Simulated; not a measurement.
The numbers below are computed, except where a source is named.
Task: Po36+, 48 electrons, occupied as [Kr] 4d10 4f2. Level of theory: Dirac Kohn-Sham, relativistic LDA (MacDonald-Vosko exchange, VWN5 correlation), spin-unpolarised, spherical densities, finite nucleus; open shells fill j = l - 1/2 first; Fermi nuclear charge, rms radius 5.5628 fm (a radial shooting solver on a logarithmic mesh with Libxc functionals). Some entries of the table are withheld. Estimate them.

| orbital | occ. | eigenvalue (eV) | <r> (bohr) |
|---|---|---|---|
| 1s1/2 | 2 | -93766.23 | 0.01562 |
| 2s1/2 | 2 | (1) | 0.06497 |
| 2p1/2 | 2 | -17467.28 | 0.05315 |
| 2p3/2 | 4 | -15047.22 | 0.06227 |
| 3s1/2 | 2 | -5464.675 | 0.1681 |
| 3p1/2 | 2 | -5179.276 | 0.1585 |
| 3p3/2 | 4 | -4629.264 | 0.1747 |
| 3d3/2 | 4 | (2) | 0.1514 |
| 3d5/2 | 6 | (3) | 0.1563 |
| 4s1/2 | 2 | -2231.035 | 0.3516 |
| 4p1/2 | 2 | -2105.273 | 0.3487 |
| 4p3/2 | 4 | -1944.888 | 0.3759 |
| 4d3/2 | 4 | -1741.357 | 0.3669 |
| 4d5/2 | 6 | -1708.629 | 0.3746 |
| 4f5/2 | 2 | -1457.101 | 0.3479 |
| 4f7/2 | 0 | -1447.881 | 0.3512 |

Result: 
(1) 2s1/2 eigenvalue (eV): -18095.97
(2) 3d3/2 eigenvalue (eV): -4160.889
(3) 3d5/2 eigenvalue (eV): -4044.048

Run time: the calculation behind this took 0.11 s of wall time on one thread (processor not recorded).
